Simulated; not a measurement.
Computed with an electronic-structure code on PBE0-D4/def2-TZVP structures; ΔE is electronic, products minus reactants. CCSD(T)/CBS adds triple-zeta CCSD(T) − MP2 to the extrapolated MP2 energy (def2 sets, frozen cores). This one scheme is used for every species. Functionals use def2-TZVPP. Scalar relativity is left out up to krypton. One conformer a species, not always the lowest.

Reaction (substitution at a C–Zn bond): `S[CH2][ZnH]` + NH₃ → `NCS` + `[ZnH2]`

`S[CH2][ZnH]`:

```xyz
7

S     0.248    1.702    0.295
C     0.647   -0.073    0.366
Zn   -0.585   -1.021   -0.810
H    -1.068    1.631    0.553
H     0.697   -0.413    1.401
H     1.658   -0.140   -0.045
H    -1.597   -1.687   -1.760
```

NH₃:

Cartesian coordinates in Å:
```
N 0.191 0.122 0.168
H 0.611 -0.234 -0.682
H -0.265 -0.659 0.624
H -0.537 0.770 -0.109
```

`NCS`:

Z-matrix (Å, degrees):
```
C
S 1 1.811
N 1 1.444 2 112.7
H 1 1.097 2 107.3 3 -128.3
H 1 1.092 2 104.7 3 117.9
H 2 1.342 1 96.7 3 83.9
H 3 1.012 1 111.0 2 -65.0
H 3 1.014 1 110.4 2 175.5
```

`[ZnH2]`:

Cartesian coordinates in Å:
```
Zn 0.000 0.000 0.000
H -0.281 1.311 0.767
H 0.281 -1.311 -0.767
```

```json
{"level": "PBE-D4", "ΔE (eV)": "0.62"}
{"level": "PBE0-D4", "ΔE (eV)": "0.60"}
```

Task: What does CCSD(T)/CBS give? (Best estimate.)

Result: Computed: +0.69 eV. The listed levels differ from it by -0.07, -0.09 eV.

Largest T1 diagnostic among the species: 0.016.

In def2-TZVPP, CCSD(T) changes the Hartree–Fock value by +0.18 eV (the triples alone add +0.02 eV) and MP2 by +0.26 eV. At CCSD(T), def2-SVP lies −0.20 eV from the extrapolated value and def2-TZVPP −0.05 eV.

Wall times of runs on species here (3 to 8 atoms): CCSD(T)/def2-SVP single point (2 runs), 0.51 to 1.1 s each; PBE-D4/def2-TZVPP single point (4 runs), 0.85 to 3.1 s each; PBE0-D4/def2-TZVP relaxation (4 runs), 2.4 to 29 s each; PBE0-D4/def2-TZVP vibrational analysis (4 runs), 7.5 s to 1.9 min each. They ran on 2 threads of various AMD EPYC and Arm Neoverse processors (where recorded). Some hosts were shared, so the times are rough. The program was a development build.
